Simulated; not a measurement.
Molecule: BeCl, net charge 1, singlet state. 
Coordinates optimised at B3LYP-D3(BJ)/def2-TZVP:
SMILES: [Be+][Cl]
```xyz
2

Be     0.0000     0.0000    -1.3984
Cl     0.0000     0.0000     0.3290
```
Charge +1, spin multiplicity 1.

Property: vertical triplet-singlet gap (E(triplet) - E(singlet); each state is the SCF solution reached for its spin), in eV. Correlated levels leave the core frozen; radicals and triplets are spin-unrestricted; no spin-orbit term is included. Non-relativistic. Basis-set limits of correlation are two-point, X^-3; Hartree-Fock from the larger set.

CCSD(T)/CBS(def2-TZVPPD,def2-QZVPPD) gives 4.28 eV.

Question: Another calculation gave 4.35 eV. Which level was it?
(A) SVWN5/def2-TZVPD
(B) wB97M-V/def2-TZVPD
(C) B2PLYP/def2-TZVPD
(D) BHLYP/def2-TZVPD

Answer: B, wB97M-V/def2-TZVPD. The others give 4.12 (B2PLYP), 4.53 (SVWN5), 3.92 (BHLYP) eV.
